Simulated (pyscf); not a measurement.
**Hydrogen shift: C₄H₇+ (SMILES [CH2+]C1CC1) → C₄H₇+ (SMILES C[C+]1CC1)**

Gas phase, singlet surface, charge 1. Bonds broken: C2–H7. Bonds formed: C1–H7. Single points on ωB97X-D3(BJ)/def2-SVP structures (PySCF, gas phase). MP2 and CC: frozen core, UHF for open shells. ΔMP2 is the change of the MP2 total energy from the triple- to the quadruple-zeta basis.

Transition state (Å):

```xyz
11

C      0.8160    -0.9720     0.3968
C     -0.4480    -0.4165     0.5627
C     -1.0442     0.9215     0.7621
C     -1.6724    -0.0344    -0.2323
H      0.9280    -1.9579    -0.0809
H      1.7115    -0.5240     0.8580
H     -0.6064    -1.3056     1.2932
H     -1.5986     1.0997     1.6894
H     -0.4794     1.7794     0.3830
H     -2.6217    -0.5051     0.0378
H     -1.5139     0.1180    -1.3048
```

One imaginary mode, 686i cm⁻¹; descent along it reached the two sides named.

```tsv
bond	change	reactant side (Å)	saddle	product side
C2–H7	breaks	1.093	1.162	1.958
C1–H7	forms	2.140	1.714	1.122
```

Electronic energies relative to the reactant's lowest minimum found (eV):

```
level                             barrier  reaction energy  reverse barrier
--------------------------------  -------  ---------------  ---------------
ωB97X-D3(BJ)/def2-TZVP               1.32            +0.57             0.75
PBE/def2-TZVP                        1.24            +0.51             0.73
r²SCAN/def2-TZVP                     1.32            +0.54             0.77
B3LYP-D3(BJ)/def2-TZVP               1.36            +0.62             0.73
PBE0-D3(BJ)/def2-TZVP                1.28            +0.54             0.74
M06-2X/def2-TZVP                     1.36            +0.65             0.70
ωB97M-D3(BJ)/def2-TZVP               1.35            +0.60             0.75
HF/def2-TZVP                         1.37            +0.60             0.78
MP2/def2-QZVPP                       1.50            +0.87             0.62
CCSD/def2-TZVPP                      1.40            +0.73             0.67
CCSD(T)/def2-TZVPP                   1.43            +0.80             0.63
CCSD(T)/def2-TZVPP + ΔMP2(QZVPP)     1.43            +0.79             0.64
```

With CCSD(T)/def2-TZVPP + ΔMP2(QZVPP) energies and thermal terms (ideal gas, 1 atm, RRHO with modes under 100 cm⁻¹ raised to 100, one conformer, R ln 2 for rigid chiral ones), in eV:

```
T (K)   ΔH‡   ΔG‡     ΔH     ΔG
-----  ----  ----  -----  -----
298    1.32  1.34  +0.69  +0.66
600    1.31  1.36  +0.71  +0.61
900    1.29  1.38  +0.72  +0.56
1200   1.27  1.42  +0.73  +0.51
```

cyclic C₄H₇+ (SMILES [CH2+]C1CC1) lies 0.44 eV over its isomer H₂C⁺–CH=CH–CH₃, and others may lie lower still (electronic energy, ωB97M-D3(BJ)). cyclic C₄H₇+ (SMILES C[C+]1CC1) lies 1.04 eV over its isomer H₂C⁺–CH=CH–CH₃, and others may lie lower still (electronic energy, ωB97M-D3(BJ)). This is the saddle that the search found; another between the same sides may lie lower. The CCSD(T) − MP2 part came from the unnamed code, without density fitting, on the same reference.
